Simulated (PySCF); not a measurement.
Isomers of C6H11ClO2S.

All values: PBE0/pcSseg-1 (PySCF) at GFN2-xTB geometries, gas phase, one conformer each.

Question: Rank by HOMO–LUMO gap, lowest first.
A. `[CH2:1]=[CH:2][C@H:3]([CH2:4][CH3:5])[CH2:6][S:7](=[O:8])(=[O:9])[Cl:10]` with C1–C2–C3–C4 -111°, C2–C3–C4–C5 -69°, C2–C3–C6–S7 -179°, C3–C6–S7–O8 -93°
B. `[O:1]=[S:2](=[O:3])([Cl:4])[CH:5]1[CH2:6][CH2:7][CH2:8][CH2:9][CH2:10]1` with O1–S2–C5–C6 -52°, S2–C5–C6–C7 -177°, C5–C6–C7–C8 56°, C6–C7–C8–C9 -58°, C7–C8–C9–C10 58°
C. `[CH2:1]=[CH:2][CH2:3][C:4]([CH3:5])([CH3:6])[S:7](=[O:8])(=[O:9])[Cl:10]` with C1–C2–C3–C4 -115°, C2–C3–C4–C5 -62°, C3–C4–S7–O8 58°

Answer: C (6.49 eV), A (6.71 eV), B (7.61 eV).

Question: Rank by HOMO energy, lowest first.
A. `[CH2:1]=[CH:2][C@H:3]([CH2:4][CH3:5])[CH2:6][S:7](=[O:8])(=[O:9])[Cl:10]` with C1–C2–C3–C4 -111°, C2–C3–C4–C5 -69°, C2–C3–C6–S7 -179°, C3–C6–S7–O8 -93°
B. `[O:1]=[S:2](=[O:3])([Cl:4])[CH:5]1[CH2:6][CH2:7][CH2:8][CH2:9][CH2:10]1` with O1–S2–C5–C6 -52°, S2–C5–C6–C7 -177°, C5–C6–C7–C8 56°, C6–C7–C8–C9 -58°, C7–C8–C9–C10 58°
C. `[CH2:1]=[CH:2][C@@H:3]([CH3:4])[C@@H:5]([CH3:6])[S:7](=[O:8])(=[O:9])[Cl:10]` with C1–C2–C3–C4 132°, C2–C3–C5–C6 -57°, C3–C5–S7–O8 -87°

Answer: B (-8.88 eV), A (-8.11 eV), C (-7.76 eV).

All values together:

| SMILES | μ (D) | HOMO (eV) | LUMO (eV) | lowest IAO charge (e) | highest IAO charge (e) | lowest Hirshfeld charge (e) | highest Hirshfeld charge (e) |
| --- | --- | --- | --- | --- | --- | --- | --- |
| C=C[C@@H](C)[C@@H](C)S(=O)(=O)Cl | 4.37 | -7.76 | -1.16 | -0.838 (O) | +1.946 (S) | -0.272 (O) | +0.528 (S) |
| O=S(=O)(Cl)C1CCCCC1 | 5.05 | -8.88 | -1.27 | -0.836 (O) | +1.953 (S) | -0.283 (O) | +0.525 (S) |
| C=C[C@H](CC)CS(=O)(=O)Cl | 4.12 | -8.11 | -1.40 | -0.832 (O) | +1.962 (S) | -0.268 (O) | +0.535 (S) |
| C=CCC(C)(C)S(=O)(=O)Cl | 4.45 | -7.66 | -1.17 | -0.838 (O) | +1.926 (S) | -0.272 (O) | +0.526 (S) |

Conformers: `[CH2:1]=[CH:2][C@@H:3]([CH3:4])[C@@H:5]([CH3:6])[S:7](=[O:8])(=[O:9])[Cl:10]` with C1–C2–C3–C4 132°, C2–C3–C5–C6 -57°, C3–C5–S7–O8 -87°; `[O:1]=[S:2](=[O:3])([Cl:4])[CH:5]1[CH2:6][CH2:7][CH2:8][CH2:9][CH2:10]1` with O1–S2–C5–C6 -52°, S2–C5–C6–C7 -177°, C5–C6–C7–C8 56°, C6–C7–C8–C9 -58°, C7–C8–C9–C10 58°; `[CH2:1]=[CH:2][C@H:3]([CH2:4][CH3:5])[CH2:6][S:7](=[O:8])(=[O:9])[Cl:10]` with C1–C2–C3–C4 -111°, C2–C3–C4–C5 -69°, C2–C3–C6–S7 -179°, C3–C6–S7–O8 -93°; `[CH2:1]=[CH:2][CH2:3][C:4]([CH3:5])([CH3:6])[S:7](=[O:8])(=[O:9])[Cl:10]` with C1–C2–C3–C4 -115°, C2–C3–C4–C5 -62°, C3–C4–S7–O8 58°.

Cost: 4 timed runs behind this (PBE0/pcSseg-1 NMR shielding; inputs of 21 atoms) needed 52 to 60 s of wall time each, on one thread of Arm Neoverse V1 or Arm Neoverse V2 (where recorded). Some hosts were shared, so the times are rough.
